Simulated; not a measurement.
**Worked example: SnH3F + B(CH3)2 → SnH3 + B(CH3)2F**

Species: SnH3F `[F][SnH3]`, singlet; B(CH3)2, doublet; SnH3 `[SnH3]`, doublet; B(CH3)2F, singlet. A radical takes F: the energy is the difference in strength between the Sn–F bond broken and the B–F bond made.

Shapes, held fixed at every level: PBE0-D4/def2-TZVP. Programs: an electronic-structure code. The zero-point and thermal change to 298 K, harmonic and unscaled (PBE0-D4/def2-TZVP), is +4.0 kJ/mol.

At CCSD(T)/def2-TZVPP; 1 Eh = 2625.50 kJ/mol:

| species | energy (Eh) |
| --- | --- |
| SnH3F | -315.202823 |
| B(CH3)2 | -104.384561 |
| SnH3 | -215.393642 |
| B(CH3)2F | -204.281107 |

Q: Work out ΔH(298 K) of the reaction at this level.

A: 
1. Products less reactants: (-215.393642) + (-204.281107) − [(-315.202823) + (-104.384561)] = -0.087365 Eh = -229.4 kJ/mol.
2. With the thermal change: -229.4 + (+4.0) = -225.4 kJ/mol.

Other levels give -247.1 (CCSD(T)/def2-SVP) to -213.3 kJ/mol (PBE-D4/def2-TZVPP). No measured value is set beside it here. Open shells run unrestricted. For atoms past krypton def2 sets carry core potentials with scalar relativity. Outer-core shells of Sn are correlated in most correlated rows, in sets that cover them unevenly.

Run times: 24 timed runs behind this (inputs of 4 to 10 atoms) took 0.75 s to 2 min of wall time each (median 3.6 s), on 2 to 4 threads of Arm Neoverse V2 (where recorded), plus one NVIDIA H100 GPU for one of the runs. Some hosts and some GPUs were shared, so the times are rough. The program was a development build.
